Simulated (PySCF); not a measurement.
PySCF input file for C3H10OSi2, SMILES C[C@@H]1O[C@H]([SiH3])[SiH2]1, PBE/def2-TZVP. Geometry optimised at PBE-D3(BJ)/def2-SVP. The structure was generated by enumeration; whether it is a known compound was not checked.

```python
import numpy as np
from pyscf import gto, scf, dft, lo
from pyscf.data import radii
from pyscf.prop.polarizability import rks as pol

mol = gto.M(
    atom='''
    C     2.18370081    1.02126272   -0.62401661
    C     1.39058188   -0.27186622   -0.70243790
    O     0.05047577   -0.04261224   -1.24014472
    C    -0.84778448   -0.56330774   -0.20842949
    Si   -2.01501000    0.81599450    0.38078963
    Si    0.64559236   -1.04389258    0.89775045
    H     2.25182539    1.49285282   -1.62673314
    H     1.70782530    1.75062086    0.06257813
    H     3.21542598    0.82579923   -0.26519702
    H     1.92291797   -1.00769279   -1.35042174
    H    -1.42616730   -1.44074878   -0.58283739
    H    -2.95505609    0.27595729    1.42963505
    H    -1.19979492    1.92854463    0.98257708
    H    -2.82005299    1.36884019   -0.76343715
    H     0.83396929   -0.27220052    2.17824593
    H     0.87815867   -2.50703433    1.16649091
    ''',
    basis='def2-TZVP',
    charge=0,
    spin=0,
    max_memory=1600,
    verbose=4,
)
mf = dft.RKS(mol, xc='pbe').density_fit(auxbasis='def2-universal-jkfit')
mf.grids.level = 3
mf.conv_tol = 1e-10
mf.max_cycle = 100
mf.kernel()
mf.analyze()

# [left out here: the lines that compute and print the populations, bond orders and multipoles]
```

Log of the run:

```
PySCF version 2.14.0

[INPUT] verbose = 4
[INPUT] num. atoms = 16
[INPUT] num. electrons = 64
[INPUT] charge = 0
[INPUT] spin (= nelec alpha-beta = 2S) = 0
[INPUT] symmetry False subgroup None
[INPUT] Mole.unit = angstrom
[INPUT] Symbol           X                Y                Z      unit          X                Y                Z       unit  Magmom
[INPUT]  1 C      2.183700810000   1.021262720000  -0.624016610000 AA    4.126596468891   1.929906842028  -1.179220490080 Bohr   0.0
[INPUT]  2 C      1.390581880000  -0.271866220000  -0.702437900000 AA    2.627818906983  -0.513752698321  -1.327415250515 Bohr   0.0
[INPUT]  3 O      0.050475770000  -0.042612240000  -1.240144720000 AA    0.095385381227  -0.080525463154  -2.343533875625 Bohr   0.0
[INPUT]  4 C     -0.847784480000  -0.563307740000  -0.208429490000 AA   -1.602080479857  -1.064497352448  -0.393874652383 Bohr   0.0
[INPUT]  5 Si    -2.015010000000   0.815994500000   0.380789630000 AA   -3.807817038260   1.542006124151   0.719588111774 Bohr   0.0
[INPUT]  6 Si     0.645592360000  -1.043892580000   0.897750450000 AA    1.219992748512  -1.972671079666   1.696502478705 Bohr   0.0
[INPUT]  7 H      2.251825390000   1.492852820000  -1.626733140000 AA    4.255333267442   2.821082974085  -3.074080112354 Bohr   0.0
[INPUT]  8 H      1.707825300000   1.750620860000   0.062578130000 AA    3.227322085603   3.308193973351   0.118255527087 Bohr   0.0
[INPUT]  9 H      3.215425980000   0.825799230000  -0.265197020000 AA    6.076274476011   1.560534378577  -0.501149736851 Bohr   0.0
[INPUT] 10 H      1.922917970000  -1.007692790000  -1.350421740000 AA    3.633788323305  -1.904263390799  -2.551927241259 Bohr   0.0
[INPUT] 11 H     -1.426167300000  -1.440748780000  -0.582837390000 AA   -2.695065604810  -2.722620608501  -1.101403042256 Bohr   0.0
[INPUT] 12 H     -2.955056090000   0.275957290000   1.429635050000 AA   -5.584246692828   0.521483700177   2.701618702579 Bohr   0.0
[INPUT] 13 H     -1.199794920000   1.928544630000   0.982577080000 AA   -2.267283804444   3.644421169701   1.856801577475 Bohr   0.0
[INPUT] 14 H     -2.820052990000   1.368840190000  -0.763437150000 AA   -5.329127807861   2.586733067398  -1.442687126818 Bohr   0.0
[INPUT] 15 H      0.833969290000  -0.272200520000   2.178245930000 AA    1.575973554398  -0.514384433764   4.116288239649 Bohr   0.0
[INPUT] 16 H      0.878158670000  -2.507034330000   1.166490910000 AA    1.659479380212  -4.737608268582   2.204348346695 Bohr   0.0

nuclear repulsion = 371.1176825853
number of shells = 110
number of NR pGTOs = 390
number of NR cGTOs = 258
basis = def2-TZVP
ecp = {}


******** <class 'pyscf.df.df_jk.DFRKS'> ********
method = DFRKS
initial guess = minao
damping factor = 0
level_shift factor = 0
DIIS = <class 'pyscf.scf.diis.CDIIS'>
diis_start_cycle = 1
diis_space = 8
diis_damp = 0
SCF conv_tol = 1e-10
SCF conv_tol_grad = None
SCF max_cycles = 100
direct_scf = False
XC library pyscf.dft.libxc version 7.1.2
    S. Lehtola, C. Steigemann, M. J. T. Oliveira, and M. A. L. Marques,  SoftwareX 7, 1–5 (2018)
XC functionals = pbe
    J. P. Perdew, K. Burke, and M. Ernzerhof,  Phys. Rev. Lett. 77, 3865 (1996)
    J. P. Perdew, K. Burke, and M. Ernzerhof,  Phys. Rev. Lett. 78, 1396 (1997)
    J. P. Perdew, K. Burke, and M. Ernzerhof,  Phys. Rev. Lett. 77, 3865 (1996)
    J. P. Perdew, K. Burke, and M. Ernzerhof,  Phys. Rev. Lett. 78, 1396 (1997)
radial grids:
    Treutler-Ahlrichs [JCP 102, 346 (1995); DOI:10.1063/1.469408] (M4) radial grids

becke partition: Becke, JCP 88, 2547 (1988); DOI:10.1063/1.454033
pruning grids: <function nwchem_prune>
grids dens level: 3
symmetrized grids: False
atomic radii adjust function: <function treutler_atomic_radii_adjust>
small_rho_cutoff = 0
Set gradient conv threshold to 1e-05
Initial guess from minao.
tot grids = 192880
init E= -774.14448673471
  HOMO = -0.298576528074216  LUMO = -0.0732042718349729  gap/eV = 6.13269
cycle= 1 E= -773.916519444432  delta_E= 0.228  |g|= 0.73  |ddm|= 2.94
  HOMO = -0.0400884437463457  LUMO = -0.0255729759164909  gap/eV = 0.39499
cycle= 2 E= -773.203648440381  delta_E= 0.713  |g|= 1.91  |ddm|= 5.16
  HOMO = -0.220358041883937  LUMO = -0.0363476154270257  gap/eV = 5.00718
cycle= 3 E= -774.017974501067  delta_E= -0.814  |g|= 0.259  |ddm|= 4.82
  HOMO = -0.207855358979041  LUMO = -0.0436211859041649  gap/eV = 4.46904
cycle= 4 E= -774.029633686051  delta_E= -0.0117  |g|= 0.135  |ddm|= 0.257
  HOMO = -0.205863248777985  LUMO = -0.0430431654945498  gap/eV = 4.43056
cycle= 5 E= -774.033133764336  delta_E= -0.0035  |g|= 0.0395  |ddm|= 0.102
  HOMO = -0.208791763396036  LUMO = -0.0431603470432318  gap/eV = 4.50706
cycle= 6 E= -774.033555270244  delta_E= -0.000422  |g|= 0.0157  |ddm|= 0.0452
  HOMO = -0.208536775210848  LUMO = -0.0426450477708921  gap/eV = 4.51414
cycle= 7 E= -774.033609961767  delta_E= -5.47e-05  |g|= 0.00208  |ddm|= 0.0103
  HOMO = -0.208695762326368  LUMO = -0.0427409251488545  gap/eV = 4.51586
[...]
pop of  3 C 4dxy          0.00035
pop of  3 C 4dyz          0.00037
pop of  3 C 4dz^2         0.00049
pop of  3 C 4dxz          0.00026
pop of  3 C 4dx2-y2       0.00028
pop of  3 C 4f-3          0.00010
pop of  3 C 4f-2          0.00072
pop of  3 C 4f-1          0.00007
pop of  3 C 4f+0          0.00009
pop of  3 C 4f+1          0.00033
pop of  3 C 4f+2          0.00008
pop of  3 C 4f+3          0.00058
pop of  4 Si 1s           1.99998
pop of  4 Si 2s           1.99956
pop of  4 Si 3s           1.10339
pop of  4 Si 4s           0.00354
pop of  4 Si 5s           0.00026
pop of  4 Si 2px          1.99978
pop of  4 Si 2py          1.99978
pop of  4 Si 2pz          1.99978
pop of  4 Si 3px          0.79622
pop of  4 Si 3py          0.79036
pop of  4 Si 3pz          0.83480
pop of  4 Si 4px          0.00732
pop of  4 Si 4py          0.00703
pop of  4 Si 4pz          0.00805
pop of  4 Si 5px          0.00080
pop of  4 Si 5py          0.00071
pop of  4 Si 5pz          0.00065
pop of  4 Si 6px          0.00009
pop of  4 Si 6py          0.00009
pop of  4 Si 6pz          0.00008
pop of  4 Si 3dxy         0.00732
pop of  4 Si 3dyz         0.00597
pop of  4 Si 3dz^2        0.00240
pop of  4 Si 3dxz         0.00715
pop of  4 Si 3dx2-y2      0.00143
pop of  4 Si 4dxy         0.00164
pop of  4 Si 4dyz         0.00136
pop of  4 Si 4dz^2        0.00055
pop of  4 Si 4dxz         0.00240
pop of  4 Si 4dx2-y2      0.00094
pop of  4 Si 4f-3         0.00015
pop of  4 Si 4f-2         0.00105
pop of  4 Si 4f-1         0.00011
pop of  4 Si 4f+0         0.00018
pop of  4 Si 4f+1         0.00052
pop of  4 Si 4f+2         0.00017
pop of  4 Si 4f+3         0.00039
pop of  5 Si 1s           1.99998
pop of  5 Si 2s           1.99956
pop of  5 Si 3s           1.11503
pop of  5 Si 4s           0.00332
pop of  5 Si 5s           0.00030
pop of  5 Si 2px          1.99978
pop of  5 Si 2py          1.99978
pop of  5 Si 2pz          1.99978
pop of  5 Si 3px          0.67978
pop of  5 Si 3py          0.83819
pop of  5 Si 3pz          0.78630
pop of  5 Si 4px          0.00498
pop of  5 Si 4py          0.00588
pop of  5 Si 4pz          0.00752
pop of  5 Si 5px          0.00061
pop of  5 Si 5py          0.00061
pop of  5 Si 5pz          0.00083
pop of  5 Si 6px          0.00009
pop of  5 Si 6py          0.00008
pop of  5 Si 6pz          0.00009
pop of  5 Si 3dxy         0.00281
pop of  5 Si 3dyz         0.00536
pop of  5 Si 3dz^2        0.00501
pop of  5 Si 3dxz         0.00578
pop of  5 Si 3dx2-y2      0.00695
pop of  5 Si 4dxy         0.00071
pop of  5 Si 4dyz         0.00174
pop of  5 Si 4dz^2        0.00215
pop of  5 Si 4dxz         0.00124
pop of  5 Si 4dx2-y2      0.00147
pop of  5 Si 4f-3         0.00042
pop of  5 Si 4f-2         0.00012
pop of  5 Si 4f-1         0.00080
pop of  5 Si 4f+0         0.00035
pop of  5 Si 4f+1         0.00016
pop of  5 Si 4f+2         0.00039
pop of  5 Si 4f+3         0.00021
pop of  6 H 1s            0.87082
pop of  6 H 2s            0.00426
pop of  6 H 3s            0.00242
pop of  6 H 2px           0.00005
pop of  6 H 2py           0.00018
pop of  6 H 2pz           0.00046
pop of  7 H 1s            0.87893
pop of  7 H 2s            0.00394
pop of  7 H 3s            0.00237
pop of  7 H 2px           0.00014
pop of  7 H 2py           0.00034
pop of  7 H 2pz           0.00022
pop of  8 H 1s            0.87496
pop of  8 H 2s            0.00359
pop of  8 H 3s            0.00224
pop of  8 H 2px           0.00058
pop of  8 H 2py           0.00005
pop of  8 H 2pz           0.00011
pop of  9 H 1s            0.88427
pop of  9 H 2s            0.00416
pop of  9 H 3s            0.00259
pop of  9 H 2px           0.00029
pop of  9 H 2py           0.00040
pop of  9 H 2pz           0.00050
pop of  10 H 1s           0.87007
pop of  10 H 2s           0.00412
pop of  10 H 3s           0.00263
pop of  10 H 2px          0.00029
pop of  10 H 2py          0.00048
pop of  10 H 2pz          0.00041
pop of  11 H 1s           1.07593
pop of  11 H 2s           0.00298
pop of  11 H 3s           0.00069
pop of  11 H 2px          0.00121
pop of  11 H 2py          0.00043
pop of  11 H 2pz          0.00152
pop of  12 H 1s           1.07578
pop of  12 H 2s           0.00285
pop of  12 H 3s           0.00057
pop of  12 H 2px          0.00098
pop of  12 H 2py          0.00169
pop of  12 H 2pz          0.00047
pop of  13 H 1s           1.06616
pop of  13 H 2s           0.00331
pop of  13 H 3s           0.00055
pop of  13 H 2px          0.00082
pop of  13 H 2py          0.00041
pop of  13 H 2pz          0.00193
pop of  14 H 1s           1.07107
pop of  14 H 2s           0.00303
pop of  14 H 3s           0.00062
pop of  14 H 2px          0.00008
pop of  14 H 2py          0.00089
pop of  14 H 2pz          0.00214
pop of  15 H 1s           1.06660
pop of  15 H 2s           0.00324
pop of  15 H 3s           0.00053
pop of  15 H 2px          0.00010
pop of  15 H 2py          0.00286
pop of  15 H 2pz          0.00011
 [note: PySCF takes these on meta-Lowdin orbitals]
 ** Mulliken atomic charges  **
charge of    0C =     -0.34409
charge of    1C =     -0.08170
charge of    2O =     -0.38959
charge of    3C =     -0.31501
charge of    4Si =      0.41401
charge of    5Si =      0.52182
charge of    6H =      0.12180
charge of    7H =      0.11405
charge of    8H =      0.11847
charge of    9H =      0.10779
charge of   10H =      0.12200
charge of   11H =     -0.08275
charge of   12H =     -0.08234
charge of   13H =     -0.07319
charge of   14H =     -0.07782
charge of   15H =     -0.07345
Dipole moment(X, Y, Z, Debye):  1.04858, -0.88101,  0.71090
Mulliken charges [-0.3526  0.002  -0.244  -0.083   0.115   0.131   0.1236  0.1185  0.111
  0.0854  0.0994 -0.0324 -0.0291 -0.0196 -0.009  -0.0163] spin [0. 0. 0. 0. 0. 0. 0. 0. 0. 0. 0. 0. 0. 0. 0. 0.]
lowdin charges [-0.3204 -0.4148  0.1685 -0.5136  0.2295  0.3314  0.1284  0.1253  0.1298
  0.1357  0.1397 -0.0305 -0.0295 -0.0287 -0.0223 -0.0286] spin [0. 0. 0. 0. 0. 0. 0. 0. 0. 0. 0. 0. 0. 0. 0. 0.]
meta_lowdin charges [-0.3441 -0.0817 -0.3896 -0.315   0.414   0.5218  0.1218  0.114   0.1185
  0.1078  0.122  -0.0827 -0.0823 -0.0732 -0.0778 -0.0734] spin [0. 0. 0. 0. 0. 0. 0. 0. 0. 0. 0. 0. 0. 0. 0. 0.]
IAO charges [-0.4262 -0.1535 -0.4009 -0.4338  0.5479  0.6644  0.1508  0.1425  0.1464
  0.1367  0.15   -0.1124 -0.1096 -0.0995 -0.1035 -0.0992] spin [0. 0. 0. 0. 0. 0. 0. 0. 0. 0. 0. 0. 0. 0. 0. 0.]
bond order C1-C2: Mayer 0.998, Wiberg (Lowdin) 1.321
bond order C1-O3: Mayer -0.007, Wiberg (Lowdin) 0.116
bond order C2-O3: Mayer 0.972, Wiberg (Lowdin) 1.363
bond order C2-C4: Mayer 0.014, Wiberg (Lowdin) 0.255
bond order O3-C4: Mayer 0.958, Wiberg (Lowdin) 1.375
bond order O3-Si5: Mayer 0.052, Wiberg (Lowdin) 0.144
bond order C4-Si5: Mayer 0.990, Wiberg (Lowdin) 1.170
bond order C1-Si6: Mayer 0.030, Wiberg (Lowdin) 0.135
bond order C2-Si6: Mayer 0.971, Wiberg (Lowdin) 1.027
bond order O3-Si6: Mayer 0.043, Wiberg (Lowdin) 0.239
bond order C4-Si6: Mayer 0.967, Wiberg (Lowdin) 1.065
bond order Si5-Si6: Mayer 0.064, Wiberg (Lowdin) 0.163
bond order C1-H7: Mayer 0.955, Wiberg (Lowdin) 0.893
bond order C1-H8: Mayer 0.960, Wiberg (Lowdin) 0.898
bond order C1-H9: Mayer 0.953, Wiberg (Lowdin) 0.894
bond order C2-H10: Mayer 0.925, Wiberg (Lowdin) 0.837
bond order C4-H11: Mayer 0.897, Wiberg (Lowdin) 0.839
bond order Si5-H12: Mayer 0.933, Wiberg (Lowdin) 0.947
bond order Si5-H13: Mayer 0.939, Wiberg (Lowdin) 0.947
bond order Si5-H14: Mayer 0.942, Wiberg (Lowdin) 0.950
bond order Si6-H15: Mayer 0.927, Wiberg (Lowdin) 0.926
bond order Si6-H16: Mayer 0.929, Wiberg (Lowdin) 0.931
dipole / D [ 1.0486 -0.881   0.7109] traceless quadrupole (Buckingham) / D A [[ 3.3445  1.6794 -0.882 ]
 [ 1.6794  0.4349  0.5254]
 [-0.882   0.5254 -3.7795]]
ESP charges [-0.587   0.4214 -0.4224  0.1376  0.1091  0.014   0.1656  0.1559  0.1398
 -0.0069  0.0525 -0.0568 -0.0394 -0.0339 -0.0147 -0.0348]
Isotropic polarizability 97.6851921444
Polarizability anisotropy 17.1474260026
```

Self-consistency was reached. The polarizability is in bohr³. The anisotropy that PySCF prints uses only the diagonal elements of the tensor in the input axes; the off-diagonal elements are sizeable here, so the true, rotation-invariant anisotropy is larger.

Cost: very roughly 3 core-minutes.
